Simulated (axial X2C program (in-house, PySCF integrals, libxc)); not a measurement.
What spin–orbit coupling does to FrSi

Calculated with an in-house relativistic program for diatomic molecules. Spin-free means the one-electron spin-free X2C Hamiltonian; two-component (2c) means X2C with spin–orbit coupling and atomic mean-field two-electron Coulomb and Gaunt terms, so the difference of the two also holds small scalar two-electron terms. Basis: Fr dyall-cv3z [16s18p12d6f1g], Si dyall-v3z [8s7p2d1f] (cores contracted in-house); Gaussian nuclei, density fitting, unrestricted open shells. Masses: Fr 223.020 u, Si 27.977 u.

Spin-free state: M_S = 3/2, Λ = 0 (beyond evenly filled blocks: σα, π+α, π-α); fragments Fr + Si.

| level | Re (Å) | ωe (cm⁻¹) | De (eV) | μ (D) |
| --- | --- | --- | --- | --- |
| PBE0 | 3.324 | 157.6 | 1.649 | -9.70 |
| HF | 3.495 | 146.7 | 1.134 | -12.18 |
| MP2 | 3.359 | 160.3 | 1.527 | n/a |
| CCSD | 3.383 | 157.6 | 1.452 | n/a |
| CCSD(T) | 3.372 | 158.7 | 1.479 | n/a |
| PW91 | 3.327 | 152.2 | 1.673 | -8.72 |

Correlated methods: 13 electrons correlated (number of frozen shells: Fr 5 s, 4 p, 3 d, 1 f; Si 2 s, 1 p), 267 virtual spin orbitals or spinors in MP2, 89 natural virtuals in coupled cluster.

Dipoles are positive if Si is the positive end.

Two-component determinant lowest at the distance of the search:

Ω = 3/2 (⟨Sz⟩ = 1.50, ⟨Lz⟩ = 0.00 at HF); fragments Fr + Si.

```
  level  Re (Å)  ωe (cm⁻¹)  De (eV)   μ (D)
   PBE0   3.315      158.6    1.651   -9.58
     HF   3.487      147.4    1.128  -12.04
    MP2   3.352      161.1    1.539     n/a
   CCSD   3.376      158.4    1.456     n/a
CCSD(T)   3.364      159.5    1.483     n/a
   PW91   3.317      153.3    1.676   -8.61
```

**Question.** From the two tables, how do the constants change at the CCSD(T) level (2c against spin-free)?

**Answer.** At the CCSD(T) level Re goes down by 0.008 Å and ωe goes up by 0.8 cm⁻¹; De is not compared, since the atomic limits differ or miss part of their spin–orbit lowering.

One determinant describes the state; a PBE0 search over occupations chose it and may have missed a lower one. Dissociation energies refer to the lowest single-determinant-based atoms at the same level and basis. Density functionals use the spin component along the axis (collinear). Coupled cluster ran in a truncated set of natural virtual spinors; the MP2 energy of the rest was added. (T) has no such correction and the atoms are truncated less, which lowers De at CCSD(T) by a hundredth of an eV or more. In 2c an atomic determinant is not the ground J level, so De misses part of the atomic spin–orbit lowering. This holds for PBE0, MP2, CCSD, CCSD(T), PW91. Other states lie close and PBE0, whose exact exchange favours high spin, may order them wrongly; the determinant shown need not be the ground state. The nearest other spin-free determinant of the search, M_S = 1/2, Λ = 0, lies 0.43 eV up at the distance of the search. Without a current term, density functionals place determinants with orbital angular momentum somewhat too high. With several unpaired electrons one determinant need not be a pure state. This is the top spin component of a Σ state; components of lower Ω are not single determinants and can lie lower.

Timing: 10 timed runs behind this (inputs of 2 atoms) took 4.8 to 53 s of wall time each (median 13 s), on one thread of Arm Neoverse V1. The hosts were shared with other jobs.
